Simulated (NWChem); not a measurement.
```
              SMILES  formula  geometry optimised at
-  -----------------  -------  ---------------------
A     [Ba]([SH])[Cl]   BaHSCl          PBE0/def2-SVP
B       [SH][Cd][Cl]   CdHSCl          PBE0/def2-SVP
C  [F][La]([NH2])[F]  LaNH2F2          PBE0/def2-SVP
D          [Te](Cl)S   HTeSCl          PBE0/def2-SVP
```

Rank by vertical ionisation energy (ΔSCF), lowest first, as NWChem gives it at B3LYP/def2-SVP; def2 core potentials past Kr. Flexible species stand in one conformer each, which need not be the lowest.

A (8.25 eV), D (8.69 eV), C (9.04 eV), B (9.62 eV)
